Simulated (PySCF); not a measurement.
# Steps of a relaxation of [Ra(Cp)2I]−

[Ra(Cp)2I]− (singlet). PySCF 2.14.0, RKS PBE, Ra CRENBL with ECP78, C def2-SVP, H def2-SVP, I def2-SVP with ECP28; non-relativistic Hamiltonian with scalar-relativistic core potentials where named; density fitting; no spin-orbit coupling. Origin of the start: template. Columns: position (Å) and force (eV/Å). Energies are counted from the last step; some of the 12 steps are shown. Forces carry noise of the integration grid, about 0.01 to 0.03 eV/Å.

Run from Python with OMP_NUM_THREADS=4. Where DIIS fails, smearing, a level shift and second-order steps follow.
It took 2.9 min on 4 threads of Intel(R) Xeon(R) 6975P-C (Granite Rapids) (shared host), from the converged density of the start.

```xyz
22
step 0  E = 0.421 eV
Ra    0.0000    0.0000    0.5383     0.00    0.00   -1.06
C     2.9279   -0.3132    0.7171     0.43    0.07    0.28
C     2.6967    1.0148    1.1714     0.37   -0.18    0.21
C     2.0523    0.9403    2.4373     0.35   -0.12    0.14
C     1.8853   -0.4336    2.7654     0.41    0.04    0.14
C     2.4265   -1.2083    1.7022     0.33    0.18    0.19
H     3.4500   -0.5953   -0.1986     0.04   -0.06   -0.29
H     3.0105    1.9289    0.6650     0.05    0.25   -0.19
H     1.7857    1.7874    3.0713    -0.13    0.24    0.17
H     1.4683   -0.8242    3.6950    -0.19   -0.10    0.22
H     2.4969   -2.2968    1.6741    -0.01   -0.33   -0.03
C    -2.9279    0.3132    0.7171    -0.43   -0.07    0.28
C    -2.6967   -1.0148    1.1714    -0.37    0.18    0.21
C    -2.0523   -0.9403    2.4373    -0.35    0.12    0.14
C    -1.8853    0.4336    2.7654    -0.41   -0.04    0.14
C    -2.4265    1.2083    1.7022    -0.33   -0.18    0.19
H    -3.4500    0.5953   -0.1986    -0.04    0.06   -0.29
H    -3.0105   -1.9289    0.6650    -0.05   -0.25   -0.19
H    -1.7857   -1.7874    3.0713     0.13   -0.24    0.17
H    -1.4683    0.8242    3.6950     0.19    0.10    0.22
H    -2.4969    2.2968    1.6741     0.01    0.33   -0.03
I     0.0000    0.0000   -2.7632     0.00    0.00   -0.65
```

```xyz
22
step 4  E = 0.028 eV
Ra    0.0000    0.0000    0.4607     0.00    0.00   -0.32
C     3.0858   -0.3126    0.7536    -0.07    0.01    0.02
C     2.8457    1.0160    1.2062    -0.03   -0.01   -0.01
C     2.1813    0.9409    2.4671    -0.02   -0.01    0.00
C     2.0117   -0.4355    2.7936    -0.02    0.01   -0.03
C     2.5669   -1.2100    1.7328    -0.02   -0.01   -0.01
H     3.5439   -0.5923   -0.2041     0.11   -0.02   -0.01
H     3.1176    1.9357    0.6685     0.07    0.04    0.02
H     1.8585    1.7916    3.0847     0.05    0.03    0.04
H     1.5213   -0.8270    3.6957     0.04   -0.02    0.07
H     2.5982   -2.3088    1.6843     0.06   -0.02    0.02
C    -3.0858    0.3126    0.7536     0.07   -0.01    0.02
C    -2.8457   -1.0160    1.2062     0.03    0.01   -0.01
C    -2.1813   -0.9409    2.4671     0.02    0.01    0.00
C    -2.0117    0.4355    2.7936     0.02   -0.01   -0.03
C    -2.5669    1.2100    1.7328     0.02    0.01   -0.01
H    -3.5439    0.5923   -0.2041    -0.11    0.02   -0.01
H    -3.1176   -1.9357    0.6685    -0.07   -0.04    0.02
H    -1.8585   -1.7916    3.0847    -0.05   -0.03    0.04
H    -1.5213    0.8270    3.6957    -0.04    0.02    0.07
H    -2.5982    2.3088    1.6843    -0.06    0.02    0.02
I     0.0000    0.0000   -3.0499     0.00    0.00    0.10
```

```xyz
22
step 7  E = 0.003 eV
Ra    0.0000    0.0000    0.4199     0.00    0.00   -0.11
C     3.1146   -0.3116    0.7485     0.02    0.00    0.00
C     2.8729    1.0170    1.2015     0.01    0.00    0.01
C     2.2021    0.9399    2.4593     0.00    0.00    0.00
C     2.0303   -0.4370    2.7827     0.00    0.00    0.01
C     2.5912   -1.2109    1.7240     0.00    0.00    0.00
H     3.6319   -0.5917   -0.1806    -0.01    0.00    0.00
H     3.1912    1.9380    0.6903    -0.01    0.00    0.00
H     1.9133    1.7912    3.0940    -0.01    0.00    0.00
H     1.5742   -0.8313    3.7028    -0.01    0.00    0.00
H     2.6615   -2.3091    1.6934    -0.01    0.00    0.00
C    -3.1146    0.3116    0.7485    -0.02    0.00    0.00
C    -2.8729   -1.0170    1.2015    -0.01    0.00    0.01
C    -2.2021   -0.9399    2.4593     0.00    0.00    0.00
C    -2.0303    0.4370    2.7827     0.00    0.00    0.01
C    -2.5912    1.2109    1.7240     0.00    0.00    0.00
H    -3.6319    0.5917   -0.1806     0.01    0.00    0.00
H    -3.1912   -1.9380    0.6903     0.01    0.00    0.00
H    -1.9133   -1.7912    3.0940     0.01    0.00    0.00
H    -1.5742    0.8313    3.7028     0.01    0.00    0.00
H    -2.6615    2.3091    1.6934     0.01    0.00    0.00
I     0.0000    0.0000   -3.0760     0.00    0.00    0.07
```

Q: Where does the relaxation end?

A: It converges at step 11 in C2:
```xyz
22
step 11  E = 0
Ra    0.0000    0.0000    0.4093
C     3.1196   -0.3103    0.7505
C     2.8746    1.0173    1.2050
C     2.1976    0.9374    2.4594
C     2.0252   -0.4401    2.7796
C     2.5913   -1.2115    1.7217
H     3.6388   -0.5888   -0.1778
H     3.1915    1.9400    0.6959
H     1.9014    1.7874    3.0924
H     1.5605   -0.8364    3.6944
H     2.6586   -2.3098    1.6880
C    -3.1196    0.3103    0.7505
C    -2.8746   -1.0173    1.2050
C    -2.1976   -0.9374    2.4594
C    -2.0252    0.4401    2.7796
C    -2.5913    1.2115    1.7217
H    -3.6388    0.5888   -0.1778
H    -3.1915   -1.9400    0.6959
H    -1.9014   -1.7874    3.0924
H    -1.5605    0.8364    3.6944
H    -2.6586    2.3098    1.6880
I     0.0000    0.0000   -3.0521
```

Q: How did the contacts change?

A: 
| contact | start (Å) | end (Å) |
| --- | --- | --- |
| Ra1–C4 (Cp) | 2.950 | 3.148 |
| Ra1–C14 (Cp) | 2.950 | 3.148 |
| Ra1–I22 (I) | 3.301 | 3.461 |
| Ra1–C6 (Cp) | 2.950 | 3.147 |
| Ra1–C16 (Cp) | 2.950 | 3.147 |


No frequency check is given that shows the relaxed geometry to be a minimum.
